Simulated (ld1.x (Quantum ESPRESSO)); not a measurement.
**Plane-wave convergence, PAW potential for titanium**

ld1.x (Quantum ESPRESSO) 7.5 input, shortened:

```
&input
   title='Ti', zed=22., rel=1, dft='PBE', iswitch=3,
   config='[Ar] 3d2 4s1.5 4p0.5'
 /
 &inputp
   pseudotype=3, lpaw=.true., tm=.true., lloc=-1, rcloc=3.00,
   nlcc=.true., new_core_ps=.true., rcore=0.65,
   which_augfun='PSQ', rmatch_augfun_nc=.true.
 /
6
4S  1  0   1.50   0.00  2.20  2.85  0.0
4S  1  0   0.00  -0.05  2.20  2.85  0.0
4P  2  1   0.50   0.00  2.95  3.90  0.0
4P  2  1   0.00   2.40  2.95  3.90  0.0
3D  3  2   2.00   0.00  1.10  1.20  0.0
3D  3  2   0.00   2.45  1.10  1.20  0.0
 &test
   configts(1)='3d2 4s1.5 4p0.5'
 /
```

The pseudo-atom Hamiltonian at the reference potential is diagonalised in spherical Bessel functions j_l(qr) that vanish at 20 bohr, with q² up to the cutoff. All-electron valence levels (Ry): 4s -0.3575, 4p -0.1314, 3d -0.3595.

Task: How do the lowest levels (Ry) of each channel move with the cutoff, and are there ghosts?

Result:

```tsv
cutoff (Ry)	s #1	p #1	d #1	d #2	f #1	Σ f·Δε (mRy)
8	-0.3575	-0.1314	0.0157	0.0862	0.0900	750.5
18	-0.3575	-0.1314	-0.0130	0.0605	0.0900	693.2
35	-0.3575	-0.1314	-0.2067	0.0371	0.0900	305.6
50	-0.3575	-0.1314	-0.3369	0.0338	0.0900	45.4
80	-0.3575	-0.1314	-0.3590	0.0334	0.0900	1.1
120	-0.3575	-0.1314	-0.3594	0.0334	0.0900	0.2
400	-0.3575	-0.1314	-0.3595	0.0334	0.0900	0.0
```

Result: no extra level below or beside the all-electron valence levels (s, p, d, f tested); 10 mRy is reached at 70 Ry and 1 mRy at 100 Ry.

Its largest configuration-test error is -674 meV.

Timing: the calculation behind this needed 1.7 s (wall time) on one thread (processor not recorded).
